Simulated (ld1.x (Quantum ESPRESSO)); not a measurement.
# Logarithmic derivatives: Cr (Z = 24), PAW

Cr, PAW, made with ld1.x (Quantum ESPRESSO) 7.5 (LDA (PZ), fully relativistic). Core [Ne], reference 3s2 3p6 3d4 4s2 4p0. Waves: 3s (bound): rcut 1.20, rcutus 1.30 bohr; 4s (bound): rcut 1.20, rcutus 1.30 bohr; 3p (bound): rcut 1.65, rcutus 1.90 bohr; 4p (bound, empty): rcut 1.65, rcutus 1.90 bohr; 3d (bound): rcut 0.95, rcutus 1.15 bohr; 3d channel at 1.5 Ry: rcut 0.95, rcutus 1.15 bohr. Local part: all-electron potential smoothed inside 0.95 bohr (lloc = -1). Core correction: Bessel-smoothed model core, default radius (core density twice the valence density). Augmentation charge: PSQ, radius 0.70 bohr.

Open shells are filled in proportion to 2j + 1 (rel_dist='average').

The phase is arctan(r·u′/u) with u = r·R(r), unwrapped; energies in Ry, scanned from -8 to 5 Ry. A pole is an energy at which the radial function vanishes at the test radius. The pseudo phase is shifted by a multiple of π to meet the all-electron one at the reference energy, and phase errors are pseudo minus all-electron; the curves can meet again beyond the range given. Levels narrower than the energy grid can be missing from the lists of poles.

```csv
channel,radius (bohr),reference energy (Ry),"poles, all-electron","poles, pseudo",unbroken range about the reference energy with phases within 0.05 rad,phase error 1 Ry above the reference energy (rad)
s,2.05,-0.37,-5.58,-5.58,the whole range,+0.000
p1/2,2.05,-0.11,-3.48,"-3.44, -2.31, 3.52",-1.4 to 0.6,-0.151
p3/2,2.05,-0.11,-3.39,"-3.35, -2.34, 3.56",-1.5 to 0.6,-0.138
d3/2,2.05,-0.46,0.06,0.06,the whole range,+0.000
d5/2,2.05,-0.45,0.07,0.07,the whole range,+0.000
```

The ghost test of this file was not conclusive.

Phases in the d3/2 channel:

| E (Ry) | all-electron | pseudo |
| --- | --- | --- |
| -8.00 | 1.398 | 1.398 |
| -7.52 | 1.393 | 1.393 |
| -7.04 | 1.387 | 1.387 |
| -6.56 | 1.380 | 1.380 |
| -6.08 | 1.373 | 1.373 |
| -5.60 | 1.364 | 1.364 |
| -5.12 | 1.354 | 1.354 |
| -4.64 | 1.343 | 1.343 |
| -4.16 | 1.329 | 1.329 |
| -3.68 | 1.312 | 1.312 |
| -3.20 | 1.291 | 1.291 |
| -2.72 | 1.263 | 1.263 |
| -2.24 | 1.222 | 1.222 |
| -1.76 | 1.155 | 1.155 |
| -1.28 | 1.009 | 1.009 |
| -0.80 | 0.407 | 0.407 |
| -0.32 | -1.247 | -1.247 |
| 0.16 | -1.614 | -1.614 |
| 0.64 | -1.748 | -1.748 |
| 1.12 | -1.844 | -1.844 |
| 1.60 | -1.943 | -1.943 |
| 2.08 | -2.078 | -2.078 |
| 2.56 | -2.302 | -2.302 |
| 3.04 | -2.736 | -2.737 |
| 3.52 | -3.438 | -3.439 |
| 4.00 | -3.989 | -3.990 |
| 4.48 | -4.269 | -4.270 |
| 4.96 | -4.419 | -4.420 |

Cost: the run behind this took 1.1 s on one thread (processor not recorded).
